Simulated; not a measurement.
The gradient vanishes at this geometry of BH3Si.

```xyz
5

Si     1.2335    -0.0665     1.0689
B     -0.3490     0.0022     0.0552
H      0.8778     0.0150    -0.5772
H     -0.8952    -1.0101    -0.3217
H     -0.8671     1.0596    -0.2252
```
Charge 0, spin multiplicity 1.

Q: A frequency calculation with PBE/def2-TZVP, restricted follows. What does it show?

A: First-order saddle, 302i cm⁻¹. Modes (cm⁻¹): 302i, 694, 762, 983, 987, 1211 (the lowest ones). The lowest imaginary mode moves mainly H4, H5. Stepping along it and relaxing lowers the energy by 9.49 kcal/mol: it rearranges (formed Si1–H5), and the point group is then Cs (minimum).
